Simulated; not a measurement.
System: H$_{2}$GeOCl, charge 0, doublet. H2GeOCl (SMILES [Cl][GeH2][O], doublet).
B3LYP-D3(BJ)/def2-TZVP minimum from the program:
```xyz
5

Ge    -0.0248    -0.5584     0.0115
O      1.7194    -0.6277    -0.3844
Cl    -0.7071     1.4899     0.1450
H     -0.7603    -1.2324    -1.1519
H     -0.1817    -1.2054     1.3920
```
Charge 0, spin multiplicity 2.

Total energies in def2-SVP, 19 correlated electrons, 20 frozen orbitals. UHF or UKS for unpaired electrons; spin-orbit terms are left out. Correlated methods leave the cores frozen (noble-gas shells, and filled d and f shells in the p block). No relativity.

| method | program | energy (Eh) | minus CCSDT(Q) (mEh) |
|---|---|---|---|
| HF | unnamed code | -2610.42932 | 415.11 |
| MP2 | unnamed code | -2610.79492 | 49.51 |
| CCSD | unnamed code | -2610.83409 | 10.35 |
| CCSD(T) | unnamed code | -2610.84253 | 1.90 |
| CCSDT(Q) | unnamed code | -2610.84443 | 0.00 |

Rough core times of the program's runs on a shared machine: CCSD(T) 40 s, CCSDT(Q) 8 min.
